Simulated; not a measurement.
`N=C(F)[SiH3]` and `N=C([SiH3])[SiH2]N` differ in one atom or group.

PBE0-D4/def2-TZVP geometries, multiplicity 1. Each molecule was computed in one conformer, which needn't be the lowest.

```
                                          property  `N=C(F)[SiH3]`
                 LUMO energy (PBE/def2-TZVPP) / eV           -1.90
             HOMO energy (ωB97M-V/def2-TZVPP) / eV          -10.66
size of the dipole moment (ωB97M-V/def2-TZVPP) / D            2.99
               LUMO energy (B3LYP/def2-TZVPP) / eV           -1.10
               HOMO energy (B3LYP/def2-TZVPP) / eV           -8.09
                 HOMO energy (PBE/def2-TZVPP) / eV           -6.83
```

(1) Give the same properties after the change, and the shifts. (Best estimate.)

Answers

(1) The calculation gave: 
```tsv
property	`N=C([SiH3])[SiH2]N`	shift
LUMO energy (PBE/def2-TZVPP) / eV	-2.27	-0.37
HOMO energy (ωB97M-V/def2-TZVPP) / eV	-8.95	1.71
size of the dipole moment (ωB97M-V/def2-TZVPP) / D	0.89	-2.10
LUMO energy (B3LYP/def2-TZVPP) / eV	-1.42	-0.32
HOMO energy (B3LYP/def2-TZVPP) / eV	-6.51	1.58
HOMO energy (PBE/def2-TZVPP) / eV	-5.40	1.43
```

With PBE0 the HOMO rises by 1.61 eV and the LUMO falls by 0.34 eV, so the gap narrows by about 1.95 eV. PBE moves the HOMO by 1.43 eV and ωB97M-V by 1.71 eV. Dipoles are sizes alone; their direction can turn.

B3LYP here is the variant with VWN-RPA as its local correlation; programs differ in this.

Positive LUMOs are unbound, so they and the gaps depend on the basis.

Wall-clock times of runs on species here (8 to 13 atoms): PBE0-D4/def2-TZVPP single point (2 runs), 2.2 to 4.1 s each on 2 to 4 threads; B97M-V/def2-TZVPP single point, 6.5 s on 2 threads; PBE0-D4/def2-TZVP relaxation (2 runs), 19 to 51 s each on 2 to 4 threads; PBE0-D4/def2-TZVP vibrational analysis, 77 s on 2 threads. They ran on Arm Neoverse V1 or Arm Neoverse V2. The hosts were shared with other jobs. The program was a development build.
